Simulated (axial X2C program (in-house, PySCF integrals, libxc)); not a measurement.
## Worked dissociation energy of DsH⁺: CCSD, scalar-relativistic

All values were computed with an in-house relativistic program for diatomic molecules. Spin-free means the one-electron spin-free X2C Hamiltonian. Basis: Ds dyall-cv3z [14s16p12d9f4g], H dyall-v3z [6s2p1d] (cores contracted in-house); Gaussian nuclei, density fitting, unrestricted open shells. Masses: Ds 281 u (mass number), H 1.008 u.

Molecular state: M_S = 1, Λ = 0 (beyond evenly filled blocks: δ+α, δ-α).

Correlated methods: 10 electrons correlated (number of frozen shells: Ds 6 s, 5 p, 3 d, 2 f; H none), 248 virtual spin orbitals or spinors in MP2, 90 natural virtuals in coupled cluster.

| Item | Value |
| --- | --- |
| E(Ds+) (2M_S = 3, M_L = 2) | -44763.628537 hartree |
| E(H) (2M_S = 1, M_L = 0) | -0.500004 hartree |
| E(DsH⁺) at Re | -44764.249502 hartree |
| ωe | 2586.9 cm⁻¹ |
| ωexe | 42.1 cm⁻¹ |

(1) Work out De and D0.

The state is one determinant whose occupation by symmetry is held fixed; it was picked as the lowest of a PBE0 search that is not exhaustive. De is counted from the lowest determinant-based energies of the atoms at the same level, without counterpoise correction. CCSD ran in a truncated set of natural virtual spinors with an MP2 remainder; without triples it tends to underbind. PBE0 can misorder states that lie within some tenths of an eV, so this need not be the ground state of the molecule. The nearest other spin-free determinant of the search, M_S = 1, Λ = 3, lies 0.30 eV up at the distance of the search. The determinant is spin-polarised beyond a pure state at some levels (its spin-free form has ⟨S²⟩ too high), which makes Re and μ there less reliable. With spin–orbit coupling the lowest determinant has another configuration, so this spin-free state is a model.

Each atomic determinant is the lowest at this level and need not be a pure term. Totals compare only within one Hamiltonian and basis.

Answers

(1) De = -44763.628537 + (-0.500004) − (-44764.249502) = 0.12096 hartree = 3.292 eV. The zero-point energy is ωe/2 − ωexe/4 = 1283 cm⁻¹ = 0.159 eV, so D0 = 3.132 eV.

Run time: the run behind this (2 atoms in its input) needed 28 s (wall time) on one thread of Arm Neoverse V1. The host was shared with other jobs.
